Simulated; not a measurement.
Program: an electronic-structure code.

Input:

```yaml
accuracy: low
crystal:
  lattice:
    - [10.46, 0.0, 0.0]
    - [5.23, 7.396337, 0.0]
    - [0.0, 0.0, 22.094505]
  atoms:
    - { symbol: K, position: [-0.25, 0.5, 0.0452601] }
    - { symbol: K, position: [0.25, 0.5, 0.0452601] }
    - { symbol: K, position: [-0.25, 1.0, 0.0452601] }
    - { symbol: K, position: [0.25, 1.0, 0.0452601] }
    - { symbol: K, position: [0.01941117, 0.16858569, 0.20142759] }
    - { symbol: K, position: [0.50467464, -0.12405221, 0.17729508] }
    - { symbol: K, position: [0.07007517, 0.70693538, 0.19829004] }
    - { symbol: K, position: [0.52247422, 0.46660688, 0.1952792] }
    - { symbol: K, position: [-0.26222518, 0.48246748, 0.36234225] }
    - { symbol: K, position: [0.23158077, 0.2470417, 0.32565659] }
    - { symbol: K, position: [-0.22388971, 0.97145661, 0.36854194] }
    - { symbol: K, position: [0.2708208, 0.66745468, 0.35950097] }
    - { symbol: K, position: [-0.04956397, -0.01071055, 0.5690073] }
    - { symbol: K, position: [0.61605199, -0.25045059, 0.55130678] }
    - { symbol: K, position: [0.09928024, 0.32081935, 0.51877813] }
    - { symbol: K, position: [0.47368286, 0.43711555, 0.50589074] }
    - { symbol: Cl, position: [0.7978791, 0.36725176, 0.55906911] }
basis:
  ecutwfc: 420.0
kpoints:
  mp_grid: { grid: [2, 2, 1] }
hamiltonian:
  xc: pbesol
scf:
  occupations: { method: fermi_dirac, width: 0.1 }
  lower_state_search: "off"
  max_iter: 2
md:
  timestep: 3.0
  n_steps: 25
  ensemble: nvt_nose_hoover
  temperature: 1400.0
  initial_velocities: maxwell_boltzmann
  seed: 886973
  nose_hoover: { tau: 5.0, chain_length: 1 }
  constraints: [{ sites: [0, 1, 2, 3] }]
```

Run as:

```bash
$ dft run input.yaml --threads 4 --pin off --max-ram 10240MiB --backend cpu --events-out ev --progress --plain --runs-dir out
```

Q: What does the program answer?

A: The calculation stopped without meeting its thresholds.

```
[...]
Error: did not converge after 2 iterations: dr2 = 4.18e-2 (threshold 1.70e-8), under the density mixer `msr1`, which `scf.mixing.algorithm: auto` chose by the deck's other keys (type `scf.mixing.algorithm: msr1` to keep it); raise `scf.max_iter`, which need not help a stalled SCF, or adjust the mixing (`scf.mixing`) or, under a smearing, its width (`scf.occupations.width`, in either direction: another width is another result); this run sums exchange and correlation on more points than the dense …
```

Time and hardware: the run behind this (17 atoms in its input, 2 SCF iterations) lasted 4 s of wall time on 4 threads of AMD EPYC 7B13 (Zen 3), with a peak memory of 3 GiB. The host was shared, and the program was a development build.
